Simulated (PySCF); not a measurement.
Species: C6H10S.
SMILES: `C1SCC1CC=C`

The closed-shell SCF was solved with PySCF and density fitting under several settings on one GFN2-xTB geometry (grid level 2 and gas phase unless stated).

```json
{"settings": "PBE0/pcSseg-1", "basis functions": "176", "SCF cycles": "13", "E (Eh)": "-632.3276", "HOMO (eV)": "-6.24", "LUMO (eV)": "0.17", "dipole (D)": "2.05"}
{"settings": "PBE0/def2-SVPD", "basis functions": "227", "SCF cycles": "13", "E (Eh)": "-632.1027", "HOMO (eV)": "-6.26", "LUMO (eV)": "0.01", "dipole (D)": "2.09"}
{"settings": "PBE0/pcSseg-1, fitting basis def2-qzvpp-jkfit", "basis functions": "176", "SCF cycles": "10", "E (Eh)": "-632.3276", "HOMO (eV)": "-6.24", "LUMO (eV)": "0.17", "dipole (D)": "2.05"}
{"settings": "revPBE/pcSseg-1", "basis functions": "176", "SCF cycles": "16", "E (Eh)": "-632.6123", "HOMO (eV)": "-4.95", "LUMO (eV)": "-0.77", "dipole (D)": "1.94"}
```

Question: Estimate the row for these settings: PBE0/6-31G, fitting basis def2-universal-jkfit.

Answer: 
| settings | basis functions | SCF cycles | E (Eh) | HOMO (eV) | LUMO (eV) | dipole (D) |
| --- | --- | --- | --- | --- | --- | --- |
| PBE0/6-31G, fitting basis def2-universal-jkfit | 87 | 9 | -632.2726 | -6.14 | 0.58 | 2.37 |

Question: Over all rows, what range does the HOMO–LUMO gap span?

Answer: From 4.18 eV (revPBE/pcSseg-1) to 6.72 eV (PBE0/6-31G, fitting basis def2-universal-jkfit). The functional of the narrowest has no exact exchange, that of the widest 25 % exact exchange.

Question: And the dipole moment?

Answer: From 1.94 D (revPBE/pcSseg-1) to 2.37 D (PBE0/6-31G, fitting basis def2-universal-jkfit); the largest is 1.22 times the smallest, and the median is 2.05 D.

Question: Compare two rows with the functional PBE0: PBE0/pcSseg-1 and PBE0/def2-SVPD. Which energy is lower, and by how much?

Answer: PBE0/pcSseg-1 (176 functions) lies 0.2249 Eh or 141 kcal/mol below PBE0/def2-SVPD (227 functions). The smaller set gives the lower energy; the two sets aren't nested, so the variational bound doesn't order them by size.

Cycle counts include a coarse-grid stage where the run had one.

Shape of the structure used: `[CH2:1]=[CH:2][CH2:3][CH:4]1[CH2:5][S:6][CH2:7]1`: C1–C2–C3–C4 -118°, C2–C3–C4–C5 178°.

One conformer stands for the species.

Wall times with 17 atoms in the input: PBE0/6-31G NMR shielding, 6.4 s; PBE0/pcSseg-1 NMR shielding (2 runs), 17 to 18 s each; TDDFT PBE0/def2-SVPD, 24 s; TDDFT revPBE/pcSseg-1, 30 s. They ran on one thread of Intel Xeon 6975P-C. Each time covers all that its run computed. The hosts were shared with other jobs, which can slow a run.
